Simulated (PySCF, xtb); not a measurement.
C4H5NSi, SMILES N#CC1=CC[SiH2]1.

Harmonic wavenumbers (cm⁻¹) from GFN2-xTB (xtb) at its own minimum, in rising order: 143, 147, 235, 440, 441, 458, 517, 561, 608, 633, 719, 731, 763, 807, 999, 1047, 1134, 1195, 1207, 1453, 1615, 2297, 2301, 2341, 2971, 2993, 3068.

### Question
What does B3LYP-D3(BJ)/def2-SVP in PySCF give at its own minimum? (Estimate from the structure and the level; the computed values follow.)

### Answer
159, 161, 223, 467, 476, 517, 552, 629, 675, 701, 781, 800, 886, 947, 965, 1096, 1126, 1177, 1249, 1411, 1628, 2230, 2240, 2347, 3049, 3097, 3129. Paired by order, the mean absolute difference is 51 cm⁻¹ and the zero-point energies are 45.5 and 46.8 kcal/mol.
